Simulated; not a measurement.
The thorium ion Th89+, configuration 1s1 (the NIST ground configuration). Method: Dirac Kohn-Sham, PBE, spin-unpolarised, spherical densities, finite nucleus; Fermi nuclear charge, rms radius 5.7848 fm; computed with a radial shooting solver on a logarithmic mesh with Libxc functionals.

Radial electron density D(r) = 4 pi r^2 rho(r):

```
   r/bohr * D(r) (the largest magnitude, 55.2, reaches the edge; | marks zero)
0.0009274 |       *
  0.00108 |        *
 0.001247 |          *
  0.00144 |            *
 0.001676 |               *
 0.001936 |                  *
 0.002254 |                      *
 0.002603 |                          *
 0.003006 |                              *
   0.0035 |                                  *
 0.004042 |                                       *
 0.004705 |                                            *
 0.005434 |                                                *
 0.006275 |                                                   *
 0.007306 |                                                     *
 0.008437 |                                                      *
 0.009744 |                                                     *
  0.01134 |                                                  *
   0.0131 |                                             *
  0.01525 |                                       *
  0.01761 |                               *
  0.02034 |                       *
  0.02368 |                *
  0.02735 |          *
  0.03158 |     *
  0.03677 |  *
  0.04246 |*
  0.04943 |*
  0.05709 *
```

D(r) has 1 maximum, at r = 0.00837 bohr.

Run time: the calculation behind this took 0.01 s (wall time) on one thread (processor not recorded).
